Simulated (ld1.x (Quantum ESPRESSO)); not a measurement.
**LDA (PZ) PAW dataset for barium (Ba), fully relativistic all-electron reference.**

* Element: Ba (Z = 56)
* Generator: ld1.x (Quantum ESPRESSO) 7.5
* Type: PAW
* Functional: LDA (PZ)
* Relativity: fully relativistic
* Frozen core: [Kr] 4d10
* Valence charge: 10
* Reference configuration: 5s2 5p6 5d0 6s1 6p0 (charge +1)
* Partial waves: 5s (bound): rcut 2.45, rcutus 3.00 bohr; 6s (bound): rcut 2.45, rcutus 3.00 bohr; 5p (bound): rcut 2.45, rcutus 2.55 bohr; 6p (bound, empty): rcut 2.45, rcutus 2.55 bohr; 5d (bound, empty): rcut 3.65, rcutus 4.60 bohr; 5d channel at 0.25 Ry: rcut 3.65, rcutus 4.60 bohr
* Local potential: all-electron potential smoothed inside 3.60 bohr (lloc = -1)
* Core correction: a·sin(br)/r model core inside 2.20 bohr
* Augmentation charge: BESSEL, radius 2.40 bohr

Open shells are filled in proportion to 2j + 1 (rel_dist='average').

All-electron outer shells of the reference configuration (LDA (PZ), scalar-relativistic, ld1.x):

```csv
shell,level (eV),outermost node (bohr),outermost maximum (bohr)
4d,-95.45,0.32,0.70
5s,-39.54,0.80,1.47
5p,-24.49,0.86,1.67
6s,-7.82,1.95,3.81
5d,-7.26,1.00,2.43
6p,-5.12,2.31,4.77
```

(1) Tests: 5s2 5p6 5d0 6s2 6p0; 5s2 5p6 5d0 6s0 6p0; 5s2 5p6 5d0 6s1.5 6p0; 5s2 5p6 5d0 6s0 6p1; 5s2 5p6 5d0.5 6s1.5 6p0; 5s2 5p5 5d0 6s2 6p0; 5s1 5p6 5d0 6s2 6p0. Which has the largest error in its energy relative to the reference configuration, and how large is it?

The ghost test of this file was not conclusive.

## Answers

(1) 5s1 5p6 5d0 6s2 6p0, with -15 meV (all-electron minus pseudo) on +33.39 eV.

Timing: the calculation behind this took 2.4 s of wall time on one thread (processor not recorded).
